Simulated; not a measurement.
Results of a calculation; reference values are marked as such.
Level of theory: Dirac Kohn-Sham, PBE, spin-unpolarised, spherical densities, finite nucleus; open shells fill j = l - 1/2 first; Fermi nuclear charge, rms radius of each element as measured or else 0.836 A^(1/3) + 0.57 fm (a radial shooting solver on a logarithmic mesh with Libxc functionals). Each species is in its NIST ground configuration. Rank Bh, Rf, Hs, Sg, Db by mean radius of the outermost orbital (bohr), largest first.

Answer. Rf 3.32, Db 3.17, Sg 3.04, Bh 2.92, Hs 2.81.

Cost: 10 timed runs behind this took 0.2 to 0.22 s of wall time each (median 0.2 s), on one thread (processor not recorded).
